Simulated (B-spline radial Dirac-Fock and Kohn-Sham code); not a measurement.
Model: Dirac-Fock (average of configuration) total-energy differences with a finite nucleus, the Breit interaction including its frequency dependence, and self-energy and vacuum-polarisation corrections. Program: a B-spline atomic structure program. Free neutral atoms.

**Question.** Order these X-ray lines by photon energy, lowest first.
A. Os Mα2
B. Tm Mγ
C. Rn Mγ
D. Kr Lβ6
E. Zr Lℓ
F. Ac Mβ

**Answer.** D (1648.3 eV), B (1700.5 eV), E (1789.9 eV), A (1910.4 eV), C (3001.1 eV), F (3055.0 eV).

Values without a named source are computed, but for edge energies of neutral atoms, which are taken from tables.
